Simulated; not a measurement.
The thulium ion Tm3+, 66 electrons, occupied as [Xe] 4f10 6p2 (not the ground configuration).

Method: scalar-relativistic Kohn-Sham, OLYP, spin-polarised, spherical densities, finite nucleus; open shells are filled with parallel spins first (spin-orbit coupling, left out, can overturn this in heavy ions); Fermi nuclear charge, rms radius 5.2256 fm; computed with a radial shooting solver on a logarithmic mesh with Libxc functionals.

Energy parts (eV):
part                      energy
total                 -369188.92
kinetic                401210.90
electron-nucleus      -903487.36
Hartree                140922.25
exchange-correlation    -7834.71

Orbitals (lengths in bohr, moments of r in powers of bohr; <r^-3> diverges for s and p1/2):
1s up: occ. 1; eigenvalue (eV) -59329.27; <r^2> 0.0005487; <r^4> 8.084e-07; <1/r> 79.05
1s down: occ. 1; eigenvalue (eV) -59329.23; <r^2> 0.0005487; <r^4> 8.084e-07; <1/r> 79.05
2s up: occ. 1; eigenvalue (eV) -10067.69; <r^2> 0.008518; <r^4> 0.0001249; <1/r> 18.42
2s down: occ. 1; eigenvalue (eV) -10067.59; <r^2> 0.008517; <r^4> 0.0001249; <1/r> 18.42
2p up: occ. 3; eigenvalue (eV) -8898.568; <r^2> 0.006946; <r^-3> 15120; <r^4> 0.00009542; <1/r> 16.96
2p down: occ. 3; eigenvalue (eV) -8898.477; <r^2> 0.006946; <r^-3> 15120; <r^4> 0.00009541; <1/r> 16.96
3s up: occ. 1; eigenvalue (eV) -2314.726; <r^2> 0.05584; <r^4> 0.004698; <1/r> 6.798
3s down: occ. 1; eigenvalue (eV) -2312.463; <r^2> 0.05577; <r^4> 0.004686; <1/r> 6.803
3p up: occ. 3; eigenvalue (eV) -1960.597; <r^2> 0.05628; <r^-3> 3277; <r^4> 0.004973; <1/r> 6.340
3p down: occ. 3; eigenvalue (eV) -1958.323; <r^2> 0.05620; <r^-3> 3283; <r^4> 0.004958; <1/r> 6.345
3d up: occ. 5; eigenvalue (eV) -1523.142; <r^2> 0.04688; <r^-3> 433.2; <r^4> 0.003888; <1/r> 6.009
3d down: occ. 5; eigenvalue (eV) -1521.404; <r^2> 0.04678; <r^-3> 434.0; <r^4> 0.003871; <1/r> 6.013
4s up: occ. 1; eigenvalue (eV) -507.6484; <r^2> 0.2775; <r^4> 0.1117; <1/r> 2.887
4s down: occ. 1; eigenvalue (eV) -503.2437; <r^2> 0.2777; <r^4> 0.1119; <1/r> 2.884
4p up: occ. 3; eigenvalue (eV) -390.6241; <r^2> 0.3137; <r^-3> 753.0; <r^4> 0.1466; <1/r> 2.643
4p down: occ. 3; eigenvalue (eV) -386.3057; <r^2> 0.3140; <r^-3> 751.0; <r^4> 0.1470; <1/r> 2.640
4d up: occ. 5; eigenvalue (eV) -235.1726; <r^2> 0.3684; <r^-3> 84.69; <r^4> 0.2188; <1/r> 2.348
4d down: occ. 5; eigenvalue (eV) -230.9010; <r^2> 0.3696; <r^-3> 84.32; <r^4> 0.2208; <1/r> 2.344
5s up: occ. 1; eigenvalue (eV) -102.7248; <r^2> 1.487; <r^4> 3.196; <1/r> 1.157
5s down: occ. 1; eigenvalue (eV) -100.7234; <r^2> 1.517; <r^4> 3.328; <1/r> 1.143
5p up: occ. 3; eigenvalue (eV) -72.3416; <r^2> 1.942; <r^-3> 120.3; <r^4> 5.625; <1/r> 0.9998
5p down: occ. 3; eigenvalue (eV) -70.9689; <r^2> 1.987; <r^-3> 115.4; <r^4> 5.875; <1/r> 0.9846
4f up: occ. 7; eigenvalue (eV) -63.3441; <r^2> 0.5704; <r^-3> 13.64; <r^4> 0.7325; <1/r> 1.863
4f down: occ. 3; eigenvalue (eV) -59.2750; <r^2> 0.5929; <r^-3> 13.41; <r^4> 0.8116; <1/r> 1.845
6p up: occ. 2; eigenvalue (eV) -23.6496; <r^2> 10.83; <r^-3> 20.02; <r^4> 162.4; <1/r> 0.4032

The highest occupied level is 6p up at -23.650 eV. The density falls to 0.001 e/bohr^3 at r = 4.49 bohr. Summed over all electrons, <r^2> = 49.33 bohr^2, which gives a Langevin (diamagnetic) susceptibility term of -39.1 x 10^-6 cm^3/mol. The spin density at the nucleus is 3.53 e/bohr^3 (1s -0.39, 2s -1.33, 3s -18.73, 4s 6.68, 5s 17.31). Spin moment in Bohr magnetons: 6. The electron density at the nucleus is 1.003e+06 e/bohr^3 (large components only).

Time and hardware: the calculation behind this needed 0.26 s on one thread of Arm Neoverse V2. The host was shared with other jobs, which can slow a run.
